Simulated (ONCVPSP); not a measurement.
# francium ONCV: all-electron and pseudo phase curves

```
Element                 : francium
Generator               : ONCVPSP 4.0.1
Type                    : optimised norm-conserving Vanderbilt (ONCV)
Functional              : PBE
Relativity              : scalar-relativistic
Frozen core             : [Xe] 4f14 5d10
Valence charge          : 9
Reference configuration : 6s2 6p6 6d1
Partial waves           : 6s: rc 2.65 bohr, ncon 4, nbas 8, qcut 4 1/bohr, local; 6p: rc 3.40 bohr, ncon 3, nbas 8, qcut 4.7 1/bohr, 2 projectors, debl 0.4 Ha; 6d: rc 4.00 bohr, ncon 4, nbas 9, qcut 2.6 1/bohr, 1 projector; f scattering state at 0.02 Ha: rc 4.30 bohr, ncon 4, nbas 8, qcut 2.6 1/bohr, 2 projectors, debl 1.8 Ha
Local potential         : the s channel
Core correction         : Teter function fitted to the true core (icmod 2), fcfact 0.45
```

In the p channel the program set the typed energies aside and used -0.471, 0.250 Ha.

The phase is arctan(r·R′/R) of the radial function R(r), unwrapped; energies in Ha, scanned from -3 to 5 Ha. A pole is an energy at which the radial function vanishes at the test radius. The pseudo phase is shifted by a multiple of π to meet the all-electron one at the reference energy, and phase errors are pseudo minus all-electron; the curves can meet again beyond the range given. Levels narrower than the energy grid can be missing from the lists of poles. Where the grid stepped over a known ghost or core level, its pole and its step of π were put in at the level’s energy.

Problem. For each channel, where are the poles, and over which energies does the pseudopotential scatter like the atom?

Solution.

```
channel  radius (bohr)  reference energy (Ha)      poles, all-electron      poles, pseudo  unbroken range about the reference energy with phases within 0.05 rad  phase error 1 Ha above the reference energy (rad)
      s           2.70                  -1.07              -0.84, 2.93  -0.86, 1.52, 4.97                                                           -1.3 to -0.5                                             -0.254
      p           3.45                  -0.47              -0.34, 1.81  -0.34, 1.78, 4.24                                                              below 2.5                                             -0.001
      d           4.05                  -0.02  -2.14, 0.29, 1.86, 4.28   0.29, 1.65, 3.57                                                            -2.1 to 0.7                                             -0.191
      f           4.35                   0.02   0.34, 1.14, 2.66, 4.83   0.68, 2.05, 3.61                                                              below 0.1                                             +2.978
```

Phases in the f channel:

```json
{"E (Ha)": "-2.98", "all-electron": "1.470", "pseudo": "1.471"}
{"E (Ha)": "-2.54", "all-electron": "1.461", "pseudo": "1.463"}
{"E (Ha)": "-2.10", "all-electron": "1.449", "pseudo": "1.452"}
{"E (Ha)": "-1.66", "all-electron": "1.433", "pseudo": "1.437"}
{"E (Ha)": "-1.22", "all-electron": "1.409", "pseudo": "1.415"}
{"E (Ha)": "-0.78", "all-electron": "1.368", "pseudo": "1.377"}
{"E (Ha)": "-0.34", "all-electron": "1.272", "pseudo": "1.282"}
{"E (Ha)": "0.10", "all-electron": "0.377", "pseudo": "0.415"}
{"E (Ha)": "0.54", "all-electron": "-2.645", "pseudo": "-1.500"}
{"E (Ha)": "0.98", "all-electron": "-4.637", "pseudo": "-1.668"}
{"E (Ha)": "1.42", "all-electron": "-4.848", "pseudo": "-1.862"}
{"E (Ha)": "1.86", "all-electron": "-7.337", "pseudo": "-4.212"}
{"E (Ha)": "2.30", "all-electron": "-7.779", "pseudo": "-7.010"}
{"E (Ha)": "2.74", "all-electron": "-7.867", "pseudo": "-7.724"}
{"E (Ha)": "3.18", "all-electron": "-7.970", "pseudo": "-7.808"}
{"E (Ha)": "3.62", "all-electron": "-9.666", "pseudo": "-7.855"}
{"E (Ha)": "4.06", "all-electron": "-10.880", "pseudo": "-7.897"}
{"E (Ha)": "4.50", "all-electron": "-10.962", "pseudo": "-7.957"}
{"E (Ha)": "4.94", "all-electron": "-11.007", "pseudo": "-8.141"}
```

Timing: the ONCVPSP run behind this took 5.9 s of wall time on one thread (processor not recorded).
